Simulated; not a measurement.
Gas-phase electronic energies from the program, PBE0-D4/def2-TZVP geometries. CCSD(T)/CBS adds triple-zeta CCSD(T) − MP2 to the extrapolated MP2 energy (def2 sets, frozen cores). DFT in def2-TZVPP. B3LYP here is the variant with VWN-RPA as its local correlation; programs differ in this. Scalar relativity is left out up to krypton. Each species was taken in one conformer, which may not be the lowest.

Reaction (redistribution): `[F][Zn][CH2]S` + `[OH][AlH][SiH3]` → `[OH][AlH][Zn][F]` + `[SiH3]CS`

| level | ΔE (kJ/mol) | difference from CCSD(T)/CBS |
| --- | --- | --- |
| BLYP-D4 | -56.5 | -1.6 |
| B97M-V | -55.8 | -0.9 |
| PBE0-D4 | -52.8 | 2.1 |
| r2SCANh-D4 | -53.9 | 1.0 |
| r2SCAN0-D4 | -55.8 | -0.9 |
| BHLYP-D4 | -63.0 | -8.1 |
| PBE | -48.6 | 6.3 |
| B3LYP | -57.1 | -2.2 |
| r2SCANh | -53.8 | 1.1 |
| r2SCAN0 | -55.6 | -0.7 |
| HF/def2-SVP | -64.7 | -9.8 |
| CCSD/def2-SVP | -52.0 | 2.9 |
| HF/def2-TZVPP | -67.0 | -12.1 |
| CCSD/def2-TZVPP | -52.7 | 2.2 |
| CCSD(T)/def2-TZVPP | -51.1 | 3.8 |
| SCS-MP2/def2-QZVPP | -56.4 | -1.5 |
| CCSD(T)/CBS | -54.9 | 0 |

Problem. What do rigid-rotor, harmonic-oscillator terms from PBE0-D4/def2-TZVP frequencies (298.15 K, 1 bar) make of the CCSD(T)/CBS value? (An estimate is asked.)

Solution. Computed: ΔZPE = +4.3 kJ/mol, ΔH = -51.8 kJ/mol, ΔS = -17 J/(mol·K), ΔG = -46.7 kJ/mol. Modes under 50 cm⁻¹ make the entropy rough.

Largest T1 diagnostic among the species: 0.016.

Leaving LDA and LC-ωPBE aside and taking each functional with its dispersion term where it has one, the values, not all of them listed here, spread over 13.8 kJ/mol, from ωB97M-V to PBE-D4. From PBE to PBE0 (25 % exact exchange), in def2-TZVPP and without D4, ΔE moves by −3.4 kJ/mol.

CCSD(T)/CBS has its own doubt, a few kJ/mol, so smaller differences from it don't rank the levels.

Wall times of runs on species here (6 to 9 atoms): CCSD(T)/def2-SVP single point (2 runs), 1.2 to 1.8 s each on 2 threads; BHLYP-D4/def2-TZVPP single point (4 runs), 2.5 to 3.8 s each on 2 to 4 threads; wB97M-V/def2-TZVPP single point (4 runs), 9.5 to 14 s each on 2 to 4 threads; PBE0-D4/def2-TZVP vibrational analysis (4 runs), 72 to 99 s each on 2 to 4 threads. The processor was Arm Neoverse V1 (where recorded). Some hosts were shared with other jobs. The program was a development build.
